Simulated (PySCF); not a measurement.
Heteronuclear NMR

Geometry:
```csv
atom,x (Å),y (Å),z (Å)
C1,-1.588,0.321,-0.560
C2,-0.571,0.076,0.543
C3,0.607,1.075,0.470
Si4,1.742,-0.227,-0.351
C5,0.229,-1.226,0.309
F6,-0.393,-2.135,-0.528
H7,-2.076,1.283,-0.415
H8,-1.096,0.319,-1.530
H9,-2.347,-0.458,-0.560
H10,-1.081,0.087,1.511
H11,0.938,1.380,1.461
H12,0.366,1.979,-0.084
H13,1.833,-0.171,-1.806
H14,3.027,-0.525,0.276
H15,0.406,-1.770,1.243
```

PySCF calculation with coordinates at the GFN2-xTB level and GIAO PBE0/pcSseg-1 shieldings; no solvent model, one averaged value for each set of equivalent atoms, relativity neglected, single conformer.

**Question.** What are the $^{19}$F shifts?

**Answer.** 
```json
{"atoms": "F6", "environment": "fluorine on an sp3 carbon", "σ (ppm)": "410.4", "δ (ppm)": "-209.7"}
```

Shieldings were converted by a linear fit to measured shifts: $^{19}$F (scatter 6.0 ppm rms, 7.0 ppm with the 5 outliers that the fit left out vs CFCl3, solution or neat liquid, with a term for F on sp3 carbon). A few per cent of atoms miss by over 2 rms, more outside the fitted compound classes.

On a 500 MHz spectrometer $^{19}$F resonates near 470.5 MHz, so 1 ppm is 470.5 Hz.

**Question.** Where does $^{29}$Si resonate?

**Answer.** 
```tsv
atoms	environment	σ (ppm)	δ (ppm)
Si4	silicon bonded to 2 C, 2 H, in a 4-membered ring	376.7	-29.7
```

Shieldings were converted by a linear fit to measured shifts: $^{29}$Si: δ = 279.94 − 0.822σ (rms 8.9 ppm, 72 shifts, 25.8 ppm with the 6 outliers that the fit left out vs TMS, solution or neat liquid). A few per cent of atoms miss by over 2 rms, more outside the fitted compound classes.

On a 600 MHz spectrometer $^{29}$Si resonates near 119.2 MHz, so 1 ppm is 119.2 Hz.

Cost: the PBE0/pcSseg-1 NMR shielding run behind this (15 atoms in its input) took 22 s of wall time on one thread of Arm Neoverse V1, with a peak memory of 0.73 GiB. The host was shared with other jobs, which can slow a run.
